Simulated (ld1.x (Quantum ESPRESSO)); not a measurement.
Plane-wave convergence, ultrasoft potential for lithium (Li)

```
Element                 : lithium (Li)
Generator               : ld1.x (Quantum ESPRESSO) 7.5
Type                    : ultrasoft
Functional              : LDA (PZ)
Relativity              : scalar-relativistic
Frozen core             : none
Valence charge          : 3
Reference configuration : 1s2 2s0.5 2p0 (charge +0.5)
Partial waves           : 1s (bound): rcut 0.95, rcutus 1.10 bohr; 2s (bound): rcut 0.95, rcutus 1.10 bohr; 2p (bound, empty): rcut 3.25, rcutus 4.40 bohr; 2p channel at 2.5 Ry: rcut 3.25, rcutus 4.40 bohr; 3d channel at -0.05 Ry: rcut 4.05, rcutus 5.20 bohr; 3d channel at 2.35 Ry: rcut 4.05, rcutus 5.20 bohr
Local potential         : all-electron potential smoothed inside 1.70 bohr (lloc = -1)
Core correction         : none
Augmentation charge     : PSQ, radius 0.85 bohr
```

The pseudo-atom Hamiltonian at the reference potential is diagonalised in spherical Bessel functions j_l(qr) that vanish at 20 bohr, with q² up to the cutoff. All-electron valence levels (Ry): 1s -4.0413, 2s -0.3911, 2p -0.2473.

Problem. How do the lowest levels (Ry) of each channel move with the cutoff, and are there ghosts?

Solution.

| cutoff (Ry) | s #1 | s #2 | s #3 | p #1 | p #2 | d #1 | d #2 | f #1 | Σ f·Δε (mRy) |
| --- | --- | --- | --- | --- | --- | --- | --- | --- | --- |
| 8 | -3.5176 | -0.3323 | -0.0714 | -0.2473 | -0.0500 | -0.0456 | 0.0448 | 0.0276 | 1076.8 |
| 15 | -3.8928 | -0.3552 | -0.0772 | -0.2473 | -0.0500 | -0.0457 | 0.0448 | 0.0276 | 315.0 |
| 25 | -4.0144 | -0.3677 | -0.0804 | -0.2473 | -0.0500 | -0.0457 | 0.0448 | 0.0276 | 65.4 |
| 45 | -4.0407 | -0.3819 | -0.0841 | -0.2473 | -0.0500 | -0.0457 | 0.0448 | 0.0276 | 5.8 |
| 60 | -4.0410 | -0.3891 | -0.0860 | -0.2473 | -0.0500 | -0.0457 | 0.0448 | 0.0276 | 1.6 |
| 90 | -4.0413 | -0.3911 | -0.0865 | -0.2473 | -0.0500 | -0.0457 | 0.0448 | 0.0276 | 0.1 |
| 400 | -4.0413 | -0.3911 | -0.0865 | -0.2473 | -0.0500 | -0.0457 | 0.0448 | 0.0276 | 0.0 |

Result: no extra level below or beside the all-electron valence levels (s, p, d, f tested); 10 mRy is reached at 40 Ry and 1 mRy at 70 Ry.

Test run stopped at test 3 of 6 (negative rho).

Run time: the run behind this needed 0.62 s on one thread (processor not recorded).
